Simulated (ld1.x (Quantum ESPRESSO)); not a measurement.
# Cutoff test, Fr, RRKJ

Fr, norm-conserving RRKJ (Kleinman–Bylander form), made with ld1.x (Quantum ESPRESSO) 7.5 (PBE, scalar-relativistic). Core [Xe] 4f14 5d10, reference 6s2 6p6 6d0 7s0 7p0 (charge +1). Waves: 6s (bound): rc 2.90 bohr; 6p (bound): rc 3.60 bohr; 6d (bound, empty): rc 4.20 bohr. Local part: all-electron potential smoothed inside 2.40 bohr (lloc = -1). Core correction: none. rho0 = 0.01.

The pseudo-atom Hamiltonian at the reference potential is diagonalised in spherical Bessel functions j_l(qr) that vanish at 20 bohr, with q² up to the cutoff. All-electron valence levels (Ry): 6s -2.4798, 7s -0.4369, 6p -1.2799, 7p -0.2453, 6d -0.2986.

Question: How do the lowest levels (Ry) of each channel move with the cutoff, and are there ghosts?

Answer:

| cutoff (Ry) | s #1 | s #2 | p #1 | p #2 | p #3 | d #1 | d #2 | f #1 | f #2 | Σ f·Δε (mRy) |
| --- | --- | --- | --- | --- | --- | --- | --- | --- | --- | --- |
| 8 | -2.4146 | -0.4334 | -1.2798 | -0.2485 | -0.0833 | -0.2986 | -0.0867 | -0.0536 | 0.0344 | 130.9 |
| 10 | -2.4489 | -0.4375 | -1.2799 | -0.2489 | -0.0835 | -0.2986 | -0.0867 | -0.0537 | 0.0341 | 61.9 |
| 12 | -2.4685 | -0.4401 | -1.2799 | -0.2491 | -0.0836 | -0.2986 | -0.0867 | -0.0537 | 0.0339 | 22.6 |
| 15 | -2.4769 | -0.4412 | -1.2799 | -0.2492 | -0.0837 | -0.2986 | -0.0867 | -0.0538 | 0.0338 | 6.0 |
| 18 | -2.4797 | -0.4415 | -1.2799 | -0.2493 | -0.0837 | -0.2986 | -0.0867 | -0.0538 | 0.0338 | 0.4 |
| 21 | -2.4798 | -0.4415 | -1.2799 | -0.2493 | -0.0837 | -0.2986 | -0.0867 | -0.0538 | 0.0338 | 0.1 |
| 25 | -2.4798 | -0.4415 | -1.2799 | -0.2493 | -0.0837 | -0.2986 | -0.0867 | -0.0538 | 0.0338 | 0.0 |
| 400 | -2.4798 | -0.4415 | -1.2799 | -0.2493 | -0.0837 | -0.2986 | -0.0867 | -0.0538 | 0.0338 | 0.0 |

Result: no extra level below or beside the all-electron valence levels (s, p, d, f tested); 10 mRy is reached at 15 Ry and 1 mRy at 18 Ry.

Cost: the calculation behind this took 2.2 s (wall time) on one thread (processor not recorded).
